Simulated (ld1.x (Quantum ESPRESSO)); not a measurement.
Pseudopotential generation for Pu (Z = 94): TM, PBE, scalar-relativistic.

The input file (ld1.x (Quantum ESPRESSO) 7.5):

```
&input
   title='Pu', zed=94., rel=1, dft='PBE', iswitch=3,
   config='[Rn] 5f6 6d0 7s1.5 7p0.5',
   nld=4, rlderiv=4.20, eminld=-6.0, emaxld=5.0, deld=0.02
 /
 &inputp
   pseudotype=2, tm=.true., lloc=0,
   nlcc=.false.,
   file_pseudopw='Pu.UPF', file_wfcaegen='ae.wfc', file_wfcncgen='nc.wfc', file_beta='beta', file_chi='chi'
 /
4
6P  2  1   6.00   0.00  1.70  1.70  0.0
6D  3  2   0.00   0.00  3.85  3.85  0.0
5F  4  3   6.00   0.00  1.30  1.30  0.0
6S  1  0   2.00   0.00  1.50  1.50  0.0
 &test
   configts(1)='5f6 6s2 6p6 6d0 7s1.5 7p0.5'
 /
```

Command:

```bash
ld1.x < Pu.in > Pu.out
```

Resulting log (shortened: banner, matrices, multipoles, cross overlaps and the repeated all-electron block are left out):

```
[... start of the log left out ...]
     s(4D/4D) =  1.000000  <r> =   0.3462  <r2> =    0.1378  r(max) =   0.3188
     s(6S/6S) =  1.000000  <r> =   1.4162  <r2> =    2.2422  r(max) =   1.2927
     s(5D/5D) =  1.000000  <r> =   0.8434  <r2> =    0.8078  r(max) =   0.7647
     s(4F/4F) =  1.000000  <r> =   0.3404  <r2> =    0.1354  r(max) =   0.2744
     s(6P/6P) =  1.000000  <r> =   1.7758  <r2> =    3.5589  r(max) =   1.5593
     s(5F/5F) =  1.000000  <r> =   1.4316  <r2> =    2.6649  r(max) =   0.9942
     s(6D/6D) =  1.000000  <r> =   3.5353  <r2> =   15.4166  r(max) =   2.4454
     s(7S/7S) =  1.000000  <r> =   4.0711  <r2> =   18.8066  r(max) =   3.4271
     s(7P/7P) =  1.000000  <r> =   6.2542  <r2> =   45.0397  r(max) =   5.1126

     ------------------------ End of All-electron run ------------------------

     --------------------- Generating NC pseudopotential ---------------------

      Generating local pot.: lloc=0, matching radius rcloc =   1.5000

      Wfc   6P  rcut= 1.702  Using Troullier-Martins method

      Wfc   6D  rcut= 3.883  Using Troullier-Martins method

      Wfc   5F  rcut= 1.293  Using Troullier-Martins method

       Warning: n=3, l=1 expected 1 nodes, found 0
       Setting wfc to zero for this iteration
       (This warning will only be printed once per wavefunction)

     ------------------- End of pseudopotential generation -------------------

     Computing logarithmic derivative in   4.21216

 %%%%%%%%%%%%%%%%%%%%%%%%%%%%%%%%%%%%%%%%%%%%%%%%%%%%%%%%%%%%%%%%%%%%%%%%%%%%%%
     Error in routine run_pseudo (1):
     Errors in PS-KS equation
 %%%%%%%%%%%%%%%%%%%%%%%%%%%%%%%%%%%%%%%%%%%%%%%%%%%%%%%%%%%%%%%%%%%%%%%%%%%%%%

     stopping ...
```

The run stopped because the pseudo-atom solver did not find the valence states with the expected number of nodes, which is the usual sign of a ghost state.

The run took about 1.3 s on one core of a shared server CPU.
